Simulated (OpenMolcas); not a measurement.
V4+ (d1) in a complex was computed by SS-CASPT2, IPEA 0.25 Eh, imaginary shift 0.1 Eh with the d shell active (OpenMolcas, ANO-RCC-VTZP on the metal). Its lowest spin-free states, and all those of the highest spin:

```tsv
2S+1	Degeneracy	E (cm-1)
2	2	0
2	3	17020
```

Task: Is the site octahedral, tetrahedral or cube-like, axial, or of lower symmetry?

Result: The states with 2S+1 = 2 have orbital degeneracies 2, 3. Threefold states need a cubic site. For d1 at this spin an octahedron puts the threefold T2 below the twofold E and a tetrahedron or cube puts the twofold E below the threefold T2, so the site is a tetrahedron or a cube, which this pattern cannot tell apart. The first gap at this spin, 17000 cm-1, is |10Dq| in ligand-field theory. The run had V4+ with 4 ligands (cyanide (C-bound)) in tetrahedral coordination (Td) at 1.83 Å. Ligand basis ANO-RCC-VDZP.

Roots that are degenerate in the reference are averaged as groups; the widest CASPT2 spread within a group is 100 cm-1 (the 3-fold group of multiplicity 2 near 17000 cm-1 above the lowest state of its run). Shifts and gaps below about the spread of the groups concerned are not significant. Over all roots computed the reference weight is 0.61; a low but even weight reflects the number of correlated electrons. An orbital doublet at a regular site is open to a Jahn-Teller distortion, which this geometry leaves out. The least metal-like active orbital is 66 % on the metal (Löwdin) and no ligand orbital is active, so the numbers are rough. Ligand-to-metal charge-transfer states are missing. With one d shell and no ligand orbital active, 10Dq can be off by a tenth or more. No π* orbital is active, which lowers the field, and the bond length is a model value, so 10Dq can be off either way by tens of per cent, and charge-transfer states below the high d-d states are missing. No measured value stands beside these numbers; the geometry is a model, was not optimised and need not be the one that this ion takes.

Time and hardware: the OpenMolcas run behind this (9 atoms in its input) took 87 s of wall time on one thread of Arm Neoverse V1. Launch command: `OMP_NUM_THREADS=1 MOLCAS_MEM=2457 MOLCAS_PROJECT=a pymolcas a.inp > a.log`. The host was shared with other jobs, which can slow a run.
